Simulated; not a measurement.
Start from `FC[SiH](F)S` and change one atom or group to get `B[SiH](F)S`.

PBE0-D4/def2-TZVP geometries, multiplicity 1. Each molecule was computed in one conformer, which needn't be the lowest.

```json
{"property": "LUMO energy (PBE/def2-TZVPP) / eV", "`FC[SiH](F)S`": "-0.91"}
{"property": "HOMO energy (PBE/def2-TZVPP) / eV", "`FC[SiH](F)S`": "-6.73"}
{"property": "HOMO–LUMO gap (B3LYP/def2-TZVPP) / eV", "`FC[SiH](F)S`": "7.49"}
{"property": "size of the dipole moment (B3LYP/def2-TZVPP) / D", "`FC[SiH](F)S`": "1.88"}
{"property": "size of the dipole moment (PBE/def2-TZVPP) / D", "`FC[SiH](F)S`": "1.75"}
{"property": "size of the dipole moment (ωB97M-V/def2-TZVPP) / D", "`FC[SiH](F)S`": "1.85"}
```

Question: Give the same properties after the change, and the shifts. (Estimate.)

Answer: Computed: 
```csv
property,`B[SiH](F)S`,shift
LUMO energy (PBE/def2-TZVPP) / eV,-1.50,-0.59
HOMO energy (PBE/def2-TZVPP) / eV,-6.38,0.35
HOMO–LUMO gap (B3LYP/def2-TZVPP) / eV,6.43,-1.06
size of the dipole moment (B3LYP/def2-TZVPP) / D,1.00,-0.88
size of the dipole moment (PBE/def2-TZVPP) / D,1.06,-0.69
size of the dipole moment (ωB97M-V/def2-TZVPP) / D,1.03,-0.82
```

With PBE0 the HOMO rises by 0.51 eV and the LUMO falls by 0.67 eV, so the gap narrows by about 1.18 eV. PBE moves the HOMO by 0.35 eV and ωB97M-V by 0.66 eV. The zero-point energy changes by -22.9 kJ/mol with -3 modes. Dipoles are sizes alone; their direction can turn.

B3LYP here is the variant with VWN-RPA as its local correlation; programs differ in this.

Wall times of runs on species here (8 to 9 atoms): PBE0-D4/def2-TZVPP single point (2 runs), 2.2 to 2.7 s each; B97M-V/def2-TZVPP single point (2 runs), 8 to 8.5 s each; wB97M-V/def2-TZVPP single point (2 runs), 9 to 9.5 s each; PBE0-D4/def2-TZVP relaxation (2 runs), 24 s each; PBE0-D4/def2-TZVP vibrational analysis (2 runs), 91 s to 1.9 min each. They ran on 2 to 4 threads of AMD EPYC 7B13 or Arm Neoverse V2 (where recorded). Some hosts were shared, and the program was a development build.
